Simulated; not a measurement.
Consider the cleavage of the Si–Al bond: `[CH3][AlH][SiH2]S` + `C[SeH]` → `C[Se][SiH2]S` + `[CH3][AlH2]`.

Program: an electronic-structure code. Geometries: PBE0-D4/def2-TZVP. ΔE: electronic, gas phase. CCSD(T)/CBS adds triple-zeta CCSD(T) − MP2 to the extrapolated MP2 energy (def2 sets, frozen cores). This one scheme is used for every species. DFT in def2-TZVPP. B3LYP here is the variant with VWN-RPA as its local correlation; programs differ in this. For Se outer-core shells are correlated without core-valence functions, which leaves a few kJ/mol of doubt a bond. Scalar relativity is left out up to krypton. Each species was taken in one conformer, which may not be the lowest.

Question: Is it downhill or uphill in electronic energy at CCSD(T)/CBS, and by how much? (Estimate.)

Answer: Computed: Downhill: ΔE = -65.6 kJ/mol.

Question: What do these levels give: r2SCAN-D4, ωB97X-V, ωB97M-V, B2PLYP, PBE, r2SCAN, B3LYP, HF/def2-TZVPP, MP2/def2-TZVPP, CCSD/def2-TZVPP, CCSD(T)/def2-TZVPP, MP2/CBS(def2)? (Best estimate.)

Answer: the program gave: r2SCAN-D4 -62.7, ωB97X-V -61.7, ωB97M-V -68.2, B2PLYP -63.0, PBE -51.0, r2SCAN -61.7, B3LYP -56.4, HF/def2-TZVPP -62.5, MP2/def2-TZVPP -73.7, CCSD/def2-TZVPP -59.0, CCSD(T)/def2-TZVPP -60.3, MP2/CBS(def2) -78.9 kJ/mol.

Largest T1 diagnostic among the species: 0.011.

From PBE to PBE0 (25 % exact exchange), in def2-TZVPP and without D4, ΔE moves by −3.1 kJ/mol. The D4 term adds −7.6 kJ/mol with B3LYP and −3.9 kJ/mol with PBE0; it sums over pairs of atoms, weighted by their polarisabilities, and B3LYP, whose exchange is more repulsive, gets the larger term.

Wall times of runs on species here (6 to 11 atoms): PBE0-D4/def2-TZVPP single point (4 runs), 1.2 to 4.3 s each on 2 to 4 threads; B97M-V/def2-TZVPP single point (2 runs), 4.2 to 6.5 s each on 2 threads; PBE0-D4/def2-TZVP relaxation (4 runs), 4.3 to 85 s each on 2 to 4 threads; CCSD(T)/def2-TZVPP single point (4 runs), 6 s to 2.9 min each on 2 to 4 threads. The processor was Arm Neoverse V1 (where recorded). Some hosts were shared, so the times are rough. The program was a development build.
